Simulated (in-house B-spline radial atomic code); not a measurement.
RPA and G0W0 on BHandHLYP: Am

Configuration [Rn] 5f7 7s2, highest spin, mean-field start BHandHLYP. Computed with a B-spline radial code for spherical atoms: all electrons, scalar-relativistic (spin-free one-electron X2C), finite nucleus, each spin shell either full or empty, empty states to l = 9 with an (l + 1/2)⁻⁴ tail; G0W0 by contour deformation at full frequency.

Without the two-electron picture change, the correlation of inner shells comes somewhat too large for so heavy an element.

Command:
```bash
python run_gw.py task.json out
```
Settings (radii: box in bohr, nucleus in fm):
```
Z                        95
electrons                95
configuration            [Rn] 5f7 7s2
hamiltonian              x2c
method                   bhandhlyp
lmax                     9
rms_radius               5.9048
spin_polarised           True
box_radius               40
intervals                71
ion_configuration        [Rn] 5f7 7s1
```

Time taken, with all properties: 42 s on 1 thread of Arm Neoverse N1, with other jobs on the host.

Energies (hartree):

| term | value |
| --- | --- |
| mean-field total | -30399.62339 |
| Hartree-Fock functional on these orbitals | -30391.78157 |
| direct second order | -9.7373 |
| second-order exchange | 2.4159 |
| SOSEX correction | 2.2615 |

(1) What is the RPA correlation energy, and what remains with SOSEX?

Quasi-particle levels (eV):

```csv
level,occupied,mean field,Σx - vxc,Σc,QP weight,G0W0
7s down,yes,-4.555,-0.29,?,?,?
7s up,yes,-4.831,-0.38,-1.16,0.900,-6.370
```

G0W0 = mean field + (Σx - vxc) + Σc, with Σc (partial-wave tail included) taken at the quasi-particle energy. Only the outer levels were computed. Levels of low weight are left out.

(2) Where does G0W0 put 7s down?

(3) What does it cost to remove one electron (to [Rn] 5f7 7s1) by differences of total energies, each species on its own start (correlation terms add to the Hartree-Fock functional)?

Results:

(1) RPA gives -8.5345 hartree (-2.44 eV per electron); RPA + SOSEX gives -6.2729, and the second-order doubles -7.3215 hartree (no singles). SOSEX takes back 26 % of the RPA value.

(2) At -6.013 eV, with Σc = -1.17 eV and a quasi-particle weight of 0.906. The tabulated removal energy is 5.974 eV (NIST, measured); the calculation leaves out spin-orbit coupling, Breit and QED terms, and what these don't explain is the method's own error.

(3) BHandHLYP 5.740 eV, Hartree-Fock functional 4.736 eV, + RPA 5.970 eV, + RPA + SOSEX 5.739 eV, + second order 6.537 eV. Tabulated: 5.974 eV (NIST, measured); the calculation leaves out spin-orbit coupling, Breit and QED terms, and what these don't explain is the method's own error.
